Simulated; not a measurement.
Molecule: C$_{3}$H$_{8}$Se$_{2}$, net charge 0, singlet state. 
Coordinates optimised at B3LYP-D3(BJ)/def2-TZVP:
```
C
C 1 1.5232
H 2 1.0894 1 111.77
H 2 1.0907 3 108.20 1 120.99
H 2 1.0938 3 108.45 4 117.35
C 1 1.5232 2 111.62 3 178.54
H 6 1.0894 1 111.77 2 178.54
H 6 1.0907 7 108.20 1 120.99
H 6 1.0938 7 108.45 8 117.35
Se 1 1.9958 2 110.81 3 60.60
H 10 1.4704 1 95.07 2 -63.85
Se 1 1.9958 2 106.05 3 -60.69
H 12 1.4704 1 95.07 2 174.86
```
Charge 0, spin multiplicity 1.

Wanted: vertical triplet-singlet gap (E(triplet) - E(singlet); each state is the SCF solution reached for its spin), in kcal/mol. UHF or UKS for open shells. No spin-orbit coupling. No relativistic terms. 

```json
[
 {"level": "SVWN5/def2-TZVPD", "program": "unnamed code", "vertical triplet-singlet gap (kcal/mol)": "80.4"},
 {"level": "PBE/def2-TZVPD", "program": "unnamed code", "vertical triplet-singlet gap (kcal/mol)": "(withheld)"},
 {"level": "B3LYP/def2-TZVPD", "program": "unnamed code", "vertical triplet-singlet gap (kcal/mol)": "86.6"},
 {"level": "PBE0/def2-TZVPD", "program": "unnamed code", "vertical triplet-singlet gap (kcal/mol)": "87.6"},
 {"level": "CAM-B3LYP/def2-TZVPD", "program": "unnamed code", "vertical triplet-singlet gap (kcal/mol)": "94.2"}
]
```

### Question
What belongs in the gaps?

### Answer

- PBE/def2-TZVPD, vertical triplet-singlet gap (kcal/mol): 79.2
